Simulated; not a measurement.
Reactions of CH9BSSi2 (`BS[SiH2][SiH2]C`).

Calculated with an electronic-structure code (gas phase, PBE0-D4/def2-TZVP geometries, no zero-point term in ΔE). CCSD(T)/CBS is the MP2 limit (def2-TZVPP, def2-QZVPP) plus CCSD(T) − MP2 in def2-TZVPP, frozen cores. This one scheme is used for every species. DFT in def2-TZVPP. For Ga, Ge, Se outer-core shells are correlated without core-valence functions, which leaves a few kJ/mol of doubt a bond. Scalar relativity is left out up to krypton. Each species was taken in one conformer, which may not be the lowest.

```
                                                                         reaction  ωB97X-V (kJ/mol)  HF/CBS(def2) (kJ/mol)  CCSD(T)/CBS(def2) (kJ/mol)
               `BS[SiH2][SiH2]C` + `[SH][GaH2]` → `C[SiH2][S][GaH2]` + `BS[SiH3]`               -59                    -72                         -63
        `BS[SiH2][SiH2]C` + `N=C(O)[SiH3]` → `B/N=C(/O)[SiH3]` + `C[SiH2][SiH2]S`               -16                    -18                         -13
`BS[SiH2][SiH2]C` + `F[SiH2]C(F)[SiH3]` → `C[SiH2][SiH2][SiH2]F` + `BSC(F)[SiH3]`                78                     92                          82
                       `BS[SiH2][SiH2]C` + `B[SeH]` → `B[Se][SiH2]C` + `BS[SiH3]`               -54                    -69                         -59
                     `BS[SiH2][SiH2]C` + `CC[SeH]` → `CC[Se][SiH2]C` + `BS[SiH3]`               -57                    -68                         -62
          `BS[SiH2][SiH2]C` + `S[CH2][GeH3]` → `BS[CH2][GeH3]` + `C[SiH2][SiH2]S`               -14                    -11                         -14
                    `BS[SiH2][SiH2]C` + `BNCC=C` → `BN(B)CC=C` + `C[SiH2][SiH2]S`                -5                    -15                          -4
                                `BS[SiH2][SiH2]C` + NH₃ → `C[SiH2]N` + `BS[SiH3]`               -42                    -69                         -41
                   `BS[SiH2][SiH2]C` + `O=C[SeH]` → `B[Se]C=O` + `C[SiH2][SiH2]S`                 4                      1                          -1
                            `BS[SiH2][SiH2]C` + `CBS` → `BSBC` + `C[SiH2][SiH2]S`                22                     13                          22
```

Largest T1 diagnostic: 0.016, for `B[Se]C=O`.

Wall-clock times of runs on species here (4 to 15 atoms): PBE0-D4/def2-TZVPP single point (24 runs), 0.46 to 8.5 s each on 2 to 4 threads, plus one NVIDIA H100 GPU for 2 of the runs; MP2/def2-QZVPP single point (22 runs), 6.5 to 37 s each on 2 to 4 threads, plus one NVIDIA H100 GPU for 3 of the runs; CCSD(T)/def2-TZVPP single point (24 runs), 1.6 s to 12 min each on 2 to 4 threads, plus one NVIDIA H100 GPU for 3 of the runs; CCSD(T)/def2-QZVPP single point (2 runs), 10 s to 3.2 min each on 2 threads. They ran on various AMD EPYC, Arm Neoverse and Intel Xeon processors (where recorded). Some hosts and some GPUs were shared, so the times are rough. The program was a development build.
